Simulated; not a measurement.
Coupled-cluster diagnostics for CoCp(1,2-C2B9H11) (C₇H₁₆B₉Co).

Geometry of the singlet (r2SCAN-D4/def2-SVP):

Cartesian coordinates in Å:
```
B -1.372 -0.676 -0.263
B 0.675 -2.670 0.193
B -0.530 -2.082 -0.981
B 1.179 -1.687 -1.198
B 0.612 -1.604 1.623
B 1.882 -1.373 0.392
B -0.672 -0.381 1.377
B 1.067 0.042 1.126
B -0.897 -2.048 0.763
C -0.541 2.708 1.036
C -1.744 2.354 0.344
C -1.472 2.397 -1.059
C -0.107 2.777 -1.235
C 0.468 2.968 0.057
C 1.314 -0.101 -0.566
C -0.050 -0.502 -1.343
Co -0.256 1.045 -0.090
H -0.405 2.718 2.117
H -2.681 2.048 0.807
H -2.173 2.126 -1.849
H 0.417 2.858 -2.189
H 1.510 3.210 0.270
H 2.052 0.493 -1.111
H -2.493 -0.472 -0.650
H 0.984 -3.828 0.250
H -1.081 -2.719 -1.836
H 1.815 -1.958 -2.176
H 0.883 -2.009 2.721
H -0.166 -0.160 -2.374
H 3.067 -1.498 0.526
H -1.322 0.023 2.310
H 1.763 0.780 1.773
H -1.728 -2.778 1.235
```

Correlated methods freeze 21 core orbitals; core or outer-core shells of Co are correlated, in sets that lack core-valence functions. Another isomer (singlet) lies 0.67 eV lower at PBE0-D4/def2-TZVP; other spin states weren't run for this one.

(1) Estimate the CCSD(T) correlation energy, the shares of MP2 and (T), T1 and the reference's ⟨S²⟩ for: charge 0, singlet, own geometry in def2-SVP; and the rough time on 2 threads of AMD EPYC 7R13 on a shared host and a share (18 GiB) of an NVIDIA H100 80GB HBM3.

## Answers

(1) 
| state | basis | correlation (eV) | MP2 share (%) | (T) share (%) | T1 | ⟨S²⟩ (pure) | wall time | remarks |
| --- | --- | --- | --- | --- | --- | --- | --- | --- |
| charge 0, singlet, own geometry | def2-SVP | -70.850 | 95.0 | 5.5 | 0.035 | 0.00 (0.00) | 63 s | restricted SCF unstable |
Customary marks for T1 are 0.02 (closed shells), 0.045 (open shells) and about 0.05 (3d metals). T1 exceeds 0.02 in 1 of 1 rows and 0.045 in 0; the higher it lies, the less the single-reference result can be trusted.
